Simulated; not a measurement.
One geometry of [closo-2,10-CNB8]+ (CH10B8N⁺), several levels of theory.

```yaml
crystal:
  periodic: [false, false, false]
  atoms:
    - {symbol: B, position_ang: [0.200108, 0.595637, -1.396979]}
    - {symbol: C, position_ang: [-0.212183, 0.792983, 1.051464]}
    - {symbol: B, position_ang: [1.270985, 0.784207, 0.097358]}
    - {symbol: B, position_ang: [1.098645, -0.803983, -0.700500]}
    - {symbol: B, position_ang: [-0.734488, -0.894924, -1.001878]}
    - {symbol: B, position_ang: [0.820968, -0.566115, 1.124570]}
    - {symbol: B, position_ang: [-0.053413, 1.827134, -0.226455]}
    - {symbol: B, position_ang: [-1.078563, -0.660347, 0.812284]}
    - {symbol: N, position_ang: [0.043811, -1.583111, 0.211131]}
    - {symbol: B, position_ang: [-1.304837, 0.656425, -0.326097]}
    - {symbol: H, position_ang: [0.373796, 0.889274, -2.542160]}
    - {symbol: H, position_ang: [-0.394473, 1.288361, 2.010804]}
    - {symbol: H, position_ang: [2.292354, 1.326100, 0.398489]}
    - {symbol: H, position_ang: [1.955712, -1.455106, -1.207955]}
    - {symbol: H, position_ang: [-1.317662, -1.617469, -1.746102]}
    - {symbol: H, position_ang: [1.377306, -0.963970, 2.096655]}
    - {symbol: H, position_ang: [-0.116475, 3.013623, -0.200821]}
    - {symbol: H, position_ang: [-1.875144, -1.125293, 1.561972]}
    - {symbol: H, position_ang: [0.069629, -2.595963, 0.359771]}
    - {symbol: H, position_ang: [-2.416087, 1.092548, -0.375551]}
basis:
  gaussian: {orbitals: def2-SVP, initial_orbitals: start.molden}
total_charge: 1
hamiltonian: {xc: pbe0, dispersion: d4}
scf: {omitted_lower_state_checks: [starts]}
output: {orbitals: {seedname: orbitals}}
```

The file start.molden holds the orbitals of an earlier run on this structure, at another level or in another basis.

```sh
$ dft run in.yaml --threads 6 --pin off --events-out ev --progress --plain --max-ram 7833MiB
```

It prints (some lines left out):

```
Functional definition: PBE0
2142 factors; their error is unknown
mean field evaluation 1: about -8080.0104 eV, gradient 6.5e0 eV
mean field evaluation 2: about -8080.1113 eV, gradient 7.9e-2 eV
mean field evaluation 4: about -8080.0877 eV, gradient 1.8e-4 eV
mean field -8080.08765889 eV, -296.9377445842 hartree, gradient 2.2e-5 eV, S^2 0.000000; 0 other end points of the search recorded, 0 dependent functions left out
reference -8080.08769205 eV, -296.9377458026 hartree; 31, 31 occupied and 159, 159 virtual orbitals, 2142 factors
Total energy: -8080.67306786 eV, -296.9592579668 hartree
Checks for a lower state left out: starts
```

It took 5.5 s on 6 threads of Intel Xeon on a shared host.

As the first input, with `gaussian: {orbitals: def2-TZVP, initial_orbitals: start.molden}`, `correlation: {method: mp2}` and without the key `hamiltonian` (abridged; 19 s):

```
Functional definition: HF
mean field -8040.50182753 eV, -295.4829921140 hartree, gradient 1.5e-6 eV, S^2 0.000000
10 core orbitals not correlated: weight in the atoms' cores, before any rotation towards them, 1.000 or more for the frozen orbitals, at most 0.000 for the correlated occupied ones
second order -33.93435009 eV of doubles, -0.00000000 eV of singles
Total energy: -8074.43617763 eV, -296.7300564784 hartree
Checks for a lower state left out: starts
```

Geometry: r2SCAN-D4/def2-SVP.

Correlated methods freeze 10 core orbitals.
